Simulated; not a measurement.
Program: an electronic-structure code.

input.yaml

```yaml
crystal:
  lattice:
    - [8.685429, 0.0, 0.0]
    - [0.0, 8.685429, 0.0]
    - [0.0, 0.0, 8.685429]
  atoms:
    - { symbol: C, position: [0.38884169, 0.27198111, 0.97190165] }
    - { symbol: H, position: [0.39832259, 0.3934438, 0.99228088] }
    - { symbol: H, position: [0.29173883, 0.22397058, 1.03420125] }
    - { symbol: H, position: [0.49351942, 0.2215537, 1.01681488] }
    - { symbol: H, position: [0.37553545, 0.26152719, 0.84870182] }
    - { symbol: C, position: [0.77585463, 0.13171127, 0.33869885] }
    - { symbol: H, position: [0.74017304, 0.11285444, 0.21970021] }
    - { symbol: H, position: [0.68753501, 0.07227696, 0.40601156] }
    - { symbol: H, position: [0.76442538, 0.24941772, 0.36886838] }
    - { symbol: H, position: [0.88722616, 0.08391355, 0.37200352] }
    - { symbol: C, position: [0.00787177, 0.84973561, 0.20904226] }
    - { symbol: H, position: [0.08493607, 0.81965597, 0.30143239] }
    - { symbol: H, position: [-0.10979489, 0.83509615, 0.24653089] }
    - { symbol: H, position: [0.02626419, 0.7798732, 0.10459832] }
    - { symbol: H, position: [0.01975909, 0.9689829, 0.17362147] }
    - { symbol: C, position: [0.99337744, 0.5867469, 0.66943322] }
    - { symbol: H, position: [1.1161901, 0.56869766, 0.65683117] }
    - { symbol: H, position: [0.94763282, 0.62352662, 0.55919652] }
    - { symbol: H, position: [0.97313491, 0.67502304, 0.75755249] }
    - { symbol: H, position: [0.93584051, 0.47833723, 0.70156082] }
    - { symbol: C, position: [0.65156398, 0.44967473, 0.52121254] }
    - { symbol: H, position: [0.75126959, 0.37690719, 0.52711686] }
    - { symbol: H, position: [0.63380165, 0.49221537, 0.40688906] }
    - { symbol: H, position: [0.66283629, 0.54688023, 0.5982912] }
    - { symbol: H, position: [0.55019655, 0.3820535, 0.54940183] }
    - { symbol: C, position: [0.01561568, 0.31000746, 0.9492563] }
    - { symbol: H, position: [-0.00555564, 0.29730815, 0.82663445] }
    - { symbol: H, position: [0.06349711, 0.1986923, 0.98646436] }
    - { symbol: H, position: [-0.09641487, 0.33064118, 1.0042412] }
    - { symbol: H, position: [0.10076579, 0.39880829, 0.97453459] }
    - { symbol: C, position: [0.73692787, 0.93452838, 0.80772876] }
    - { symbol: H, position: [0.62318163, 0.9925135, 0.80584539] }
    - { symbol: H, position: [0.82728054, 1.01196048, 0.84851718] }
    - { symbol: H, position: [0.75895642, 0.90133422, 0.68758672] }
    - { symbol: H, position: [0.73238102, 0.82879096, 0.88062367] }
    - { symbol: C, position: [0.28313214, 0.06738516, 0.29827403] }
    - { symbol: H, position: [0.35863669, 0.15405873, 0.35174799] }
    - { symbol: H, position: [0.22662916, -0.00191225, 0.38729606] }
    - { symbol: H, position: [0.35687664, -0.00837035, 0.23056374] }
    - { symbol: H, position: [0.19458674, 0.11910246, 0.22361018] }
basis:
  ecutwfc: 500.0
kpoints:
  mp_grid: { grid: [1, 1, 1] }
hamiltonian:
  xc: r2scan
  dispersion: d3bj
scf:
  occupations: { method: fermi_dirac, width: 0.02 }
  lower_state_search: "off"
  max_iter: 68
md:
  timestep: 0.5
  n_steps: 20
  ensemble: langevin
  temperature: 250.0
  initial_velocities: maxwell_boltzmann
  seed: 702792
  friction: 0.01
```

Launched with:

```bash
$ dft run input.yaml --threads 1 --pin off --max-ram 3072MiB --backend cpu --events-out ev --progress --plain --runs-dir out
```

Q: Does this input run?

A: The program refused the input.

```
Error: YAML parse error: error: line 61 column 13: unknown variant `langevin`, expected one of nve, nve_milne, nvt_langevin, nvt_nose_hoover, npt_langevin
  --> <input>:61:13
   |
59 |   timestep: 0.5
60 |   n_steps: 20
61 |   ensemble: langevin
   |             ^ unknown variant `langevin`, expected one of nve, nve_milne, nvt_langevin, nvt_nose_hoover, npt_langevin
62 |   temperature: 250.0
63 |   initial_velocities: maxwell_boltzmann
```

Timing: the r2SCAN-D3(BJ) dynamics run behind this (40 atoms in its input) lasted 0.02 s of wall time on one thread of Arm Neoverse V1. The host was shared, and the program was a development build.
